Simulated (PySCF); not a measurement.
## SnHMe2(NMeEt): computed shieldings and shifts

SnHMe2(NMeEt), C5H15NSn, point group C1.

Bonds: Sn1-C3, Sn1-C7, Sn1-N11, N11-C12, N11-C13, C13-C14. Sn1 carries H2; C3 carries H4, H5, H6; C7 carries H8, H9, H10; C12 carries H15, H16, H17; C13 carries H18, H19; C14 carries H20, H21, H22.

GIAO calculations in PySCF on the PBE0-D3(BJ)/def2-SVP structure: isolated species, scalar relativity only through the core potential, equivalent atoms averaged; basis pcSseg-1 (def2-TZVP on Sn).

Task: Give the isotropic shieldings (ppm) with KT2, PBE0.

Result: 
```csv
atoms,environment,KT2,PBE0
N11,"nitrogen bonded to 2 C, Sn",205.8,224.9
C13,"carbon bonded to C, N, 2 H",126.5,131.0
C12,"carbon bonded to N, 3 H",143.0,145.6
C14,"carbon bonded to C, 3 H",165.9,168.1
C3/C7,"carbon bonded to Sn, 3 H",187.4,190.4
H2,"hydrogen on a Sn bonded to 2 C, N",25.89,26.20
H18/H19,"hydrogen on a carbon bonded to C, N",28.04,28.35
H15/H16/H17,hydrogen on a carbon bonded to N,28.33,28.63
H20/H21/H22,hydrogen on a carbon bonded to C,30.16,30.29
H4/H5/H6/H8/H9/H10,hydrogen on a carbon bonded to Sn,30.90,31.04
HOMO–LUMO gap (eV),–,4.19,6.37
```

Task: And the chemical shifts, against references computed in the same way?

Result: 
```json
{"atoms": "N11", "nucleus, reference": "15N, NH3", "KT2": "58.5", "PBE0": "40.8"}
{"atoms": "C13", "nucleus, reference": "13C, TMS", "KT2": "56.7", "PBE0": "53.4"}
{"atoms": "C12", "nucleus, reference": "13C, TMS", "KT2": "40.2", "PBE0": "38.8"}
{"atoms": "C14", "nucleus, reference": "13C, TMS", "KT2": "17.3", "PBE0": "16.3"}
{"atoms": "C3/C7", "nucleus, reference": "13C, TMS", "KT2": "-4.2", "PBE0": "-6.0"}
{"atoms": "H2", "nucleus, reference": "1H, TMS", "KT2": "5.29", "PBE0": "5.07"}
{"atoms": "H18/H19", "nucleus, reference": "1H, TMS", "KT2": "3.14", "PBE0": "2.91"}
{"atoms": "H15/H16/H17", "nucleus, reference": "1H, TMS", "KT2": "2.85", "PBE0": "2.63"}
{"atoms": "H20/H21/H22", "nucleus, reference": "1H, TMS", "KT2": "1.02", "PBE0": "0.97"}
{"atoms": "H4/H5/H6/H8/H9/H10", "nucleus, reference": "1H, TMS", "KT2": "0.28", "PBE0": "0.22"}
```

Task: Which part of the shielding of N11 depends on the functional?

Result: Diamagnetic: KT2 329, PBE0 329 ppm; paramagnetic: KT2 -123, PBE0 -104 ppm. The diamagnetic part, set mainly by inner electrons, hardly moves; the paramagnetic part goes with low-lying magnetically allowed excitations and carries the spread.

Sn is described by an effective core potential, so it has no shielding of its own here; spin–orbit effects on the atoms bonded to it, which can be large, are absent, and the values of these neighbours are rough. Experimental scales use liquid or dissolved standards, which lie at an offset from isolated NH3 (liquid NH3: subtract about 20 ppm).

Wall time of the runs with 22 atoms in the input: PBE0/pcSseg-1 Sn:def2-TZVP NMR shielding, 57 s; KT2/pcSseg-1 Sn:def2-TZVP NMR shielding, 69 s. They ran on one thread of Arm Neoverse V1. Each time covers all that its run computed. The hosts were shared with other jobs.
